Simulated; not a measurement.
Input:
A basis named .json is the Basis Set Exchange file of that set.

Input:
```yaml
crystal:
  periodic: [false, false, false]
  atoms:
    - {symbol: Nb, position_ang: [-0.00000000, -0.00000000, -0.27558383]}
    - {symbol: O, position_ang: [0.00000000, 0.00000000, 1.41236713]}
basis:
  gaussian:
    orbitals: def2-TZVPPD.json
magnetization: {spin_polarized: true, initial_magnetization: 3}
correlation: {method: ccsd_t, electrons: outside_noble_gas}
```

Problem. Which total energy does the run end on?

Solution. -131.64420 Eh (CCSD(T)/def2-TZVPPD). The basis has 96 functions.

The spin state was set by rule; other spins were not relaxed.
